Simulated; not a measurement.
Reaction (ligand exchange at the Sn–C bond): `C[CH2][Sn][CH3]` + HBr → `[CH3][Sn][Br]` + ethane

Calculated with an electronic-structure code (gas phase, PBE0-D4/def2-TZVP geometries, no zero-point term in ΔE). CBS: MP2 limit from def2 TZ/QZ plus the TZ coupled-cluster correction, frozen cores. This one scheme is used for every species. Functionals use def2-TZVPP. Elements past krypton have def2 core potentials. For Br, Sn outer-core shells are correlated without core-valence functions, which leaves a few kJ/mol of doubt a bond. Scalar relativity is left out up to krypton. Each species was taken in one conformer, which may not be the lowest.

Question: Is it downhill or uphill in electronic energy at CCSD(T)/CBS, and by how much? (Best estimate.)

Answer: the program gave: Downhill: ΔE = -46.1 kcal/mol.

Question: What do these levels give: LDA (SPW92), BLYP-D4, B97M-V, PBE0-D4, CAM-B3LYP-D4, PBE-QIDH, r2SCANh, LC-ωPBE, RPA@PBE/def2-TZVPP, HF/def2-TZVPP, CCSD(T)/def2-TZVPP, MP2/CBS(def2)? (Estimate.)

Answer: Computed: LDA (SPW92) -44.9, BLYP-D4 -47.2, B97M-V -48.7, PBE0-D4 -47.3, CAM-B3LYP-D4 -47.4, PBE-QIDH -47.2, r2SCANh -48.7, LC-ωPBE -46.7, RPA@PBE/def2-TZVPP -42.5, HF/def2-TZVPP -52.8, CCSD(T)/def2-TZVPP -43.9, MP2/CBS(def2) -47.0 kcal/mol.

Question: What do rigid-rotor, harmonic-oscillator terms from PBE0-D4/def2-TZVP frequencies (298.15 K, 1 bar) make of the CCSD(T)/CBS value? (Best estimate.)

Answer: Computed: ΔZPE = +3.4 kcal/mol, ΔH = -43.2 kcal/mol, ΔS = -1 J/(mol·K), ΔG = -43.1 kcal/mol. Modes under 50 cm⁻¹ make the entropy rough.

Largest T1 diagnostic among the species: 0.013.

At CCSD(T), def2-SVP lies +0.9 kcal/mol from the extrapolated value and def2-TZVPP +2.2 kcal/mol. Leaving LDA and LC-ωPBE aside and taking each functional with its dispersion term where it has one, the values, not all of them listed here, spread over 4.2 kcal/mol, from BHLYP-D4 to revPBE-D4. LDA lies +2.8 kcal/mol from PBE without D4. From BLYP to BHLYP (50 % exact exchange), in def2-TZVPP and without D4, ΔE moves by −1.1 kcal/mol.

Wall times of runs on species here (2 to 12 atoms): revPBE-D4/def2-TZVPP single point (4 runs), 0.59 to 2.1 s each; PBE-D4/def2-TZVPP single point (4 runs), 0.55 to 2.4 s each; CAM-B3LYP-D4/def2-TZVPP single point (4 runs), 0.53 to 3 s each; CCSD(T)/def2-SVP single point (4 runs), 0.45 to 6.5 s each; PBE0-D4/def2-TZVP relaxation (4 runs), 2.5 to 62 s each; PBE0-D4/def2-TZVP vibrational analysis (4 runs), 3.5 s to 2.4 min each. They ran on 2 to 4 threads of AMD EPYC 7R13 or Arm Neoverse V2 (where recorded). Some hosts were shared with other jobs. The program was a development build.
